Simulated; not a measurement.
A set of 12 reactions (group exchange), with CCSD(T)/CBS values in kJ/mol:

```csv
reaction,ΔE
`FC[SiH2][SiH2]F` + `FCS` → `FC[SiH2]F` + `FC[SiH2]S`,-92.6
`F/C=[CH]\[GeH2][F]` + `[AlH3]` → `[F][GeH2][AlH2]` + `C=CF`,-23.2
`CCB(F)CC` + `CC#CCC` → `CCB(C)F` + `CC#CCCC`,-11.8
`[CH3][AlH][SiH2][SeH]` + `[F][AlH2]` → `[CH3][AlH][AlH][F]` + `[SiH3][SeH]`,7.0
`C[Te][AsH]O` + `C=C(N)O` → `C=C(N)[Te]C` + `O[AsH]O`,38.0
`C[S][Cd][OH]` + `B[CH2][AlH][CH3]` → `B[CH2][Al]([CH3])[CH3]` + `[OH][Cd][SH]`,-72.8
`OC(O)=NP` + `C[SiH2]Cl` → `P[SiH2]Cl` + `CN=C(O)O`,42.5
`FC(F)(F)CC(Cl)Cl` + CH₄ → `CCC(Cl)Cl` + `FC(F)F`,13.8
`O[Si]([SiH3])(S)Cl` + `BCO` → `B[Si](O)([SiH3])Cl` + `OCS`,150.9
`CO[SiH2]BO` + `CCCCF` → `CCCBO` + `CO[SiH2]CF`,-28.0
`[CH3][SnH2][AlH2]` + `C=CC(F)F` → `C=[CH][SnH2][CH3]` + `F[CH](F)[AlH2]`,70.0
`[F][Al]([SiH3])[SH]` + `OC1(F)CC1` → `OC1([SiH3])CC1` + `[F][Al]([F])[SH]`,-216.1
```

Calculated with an electronic-structure code (gas phase, PBE0-D4/def2-TZVP geometries, no zero-point term in ΔE). CBS: MP2 limit from def2 TZ/QZ plus the TZ coupled-cluster correction, frozen cores. This one scheme is used for every species. Functionals use def2-TZVPP. B3LYP here is the variant with VWN-RPA as its local correlation; programs differ in this. Elements past krypton have def2 core potentials. For As, Cd, Ge, Se, Sn, Te outer-core shells are correlated without core-valence functions, which leaves a few kJ/mol of doubt a bond. Scalar relativity is left out up to krypton. Each species was taken in one conformer, which may not be the lowest. Close contacts that the SMILES don't draw, and that count in the energies: O···B 1.68 Å in `BCO`; Cl···B 2.33 Å in `B[Si](O)([SiH3])Cl`; Al···F 1.96 Å in `F[CH](F)[AlH2]`.

Question: Give the mean, mean absolute and largest difference (level minus CCSD(T)/CBS, kJ/mol) for: r2SCAN-D4, PBE0-D4, B3LYP-D4, ωB97X-V, ωB97M-V, r2SCAN, B3LYP, HF/def2-TZVPP, MP2/def2-TZVPP, HF/def2-QZVPP, MP2/def2-QZVPP, SCS-MP2/def2-QZVPP, MP2/CBS(def2), CCSD/CBS(def2). (Best estimate.)

Answer: The calculation gave: 
```json
{"level": "r2SCAN-D4", "mean": "3.5", "mean absolute": "5.1", "largest": "17.8"}
{"level": "PBE0-D4", "mean": "5.4", "mean absolute": "8.7", "largest": "29.6"}
{"level": "B3LYP-D4", "mean": "2.4", "mean absolute": "4.5", "largest": "13.5"}
{"level": "ωB97X-V", "mean": "3.9", "mean absolute": "4.3", "largest": "20.0"}
{"level": "ωB97M-V", "mean": "2.2", "mean absolute": "4.0", "largest": "10.4"}
{"level": "r2SCAN", "mean": "3.5", "mean absolute": "5.2", "largest": "18.8"}
{"level": "B3LYP", "mean": "2.5", "mean absolute": "6.6", "largest": "20.1"}
{"level": "HF/def2-TZVPP", "mean": "5.5", "mean absolute": "9.2", "largest": "27.9"}
{"level": "MP2/def2-TZVPP", "mean": "-0.6", "mean absolute": "5.5", "largest": "-13.8"}
{"level": "HF/def2-QZVPP", "mean": "4.5", "mean absolute": "8.6", "largest": "24.6"}
{"level": "MP2/def2-QZVPP", "mean": "-1.6", "mean absolute": "6.2", "largest": "-19.4"}
{"level": "SCS-MP2/def2-QZVPP", "mean": "-1.3", "mean absolute": "5.0", "largest": "-13.8"}
{"level": "MP2/CBS(def2)", "mean": "-1.7", "mean absolute": "6.1", "largest": "-21.2"}
{"level": "CCSD/CBS(def2)", "mean": "0.3", "mean absolute": "1.5", "largest": "5.9"}
```

The largest T1 diagnostic in the set is 0.015, for `[OH][Cd][SH]` (customary mark 0.02).

CCSD(T)/CBS is a level of theory with its own doubt, and the functionals carry their triple-zeta basis error, so these figures describe this set and don't rank the functionals.

Wall-clock times of runs on species here (4 to 16 atoms): PBE0-D4/def2-TZVPP single point (48 runs), 0.25 to 17 s each on 2 to 4 threads, plus one NVIDIA H100 GPU for 2 of the runs; r2SCAN-D4/def2-TZVPP single point (48 runs), 0.6 to 18 s each on 2 to 4 threads, plus one NVIDIA H100 GPU for 2 of the runs; wB97X-V/def2-TZVPP single point (48 runs), 0.75 to 30 s each on 2 to 4 threads, plus one NVIDIA H100 GPU for 2 of the runs; wB97M-V/def2-TZVPP single point (48 runs), 0.9 to 36 s each on 2 to 4 threads, plus one NVIDIA H100 GPU for 2 of the runs; PBE0-D4/def2-TZVP relaxation (48 runs), 0.85 s to 5.3 min each on 2 to 4 threads, plus one NVIDIA H100 GPU for 2 of the runs; CCSD(T)/def2-TZVPP single point (48 runs), 0.55 s to 16 min each on 2 to 4 threads, plus one NVIDIA H100 GPU for 2 of the runs. They ran on various AMD EPYC, Arm Neoverse and Intel Xeon processors (where recorded). Some hosts and some GPUs were shared, and the program was a development build.
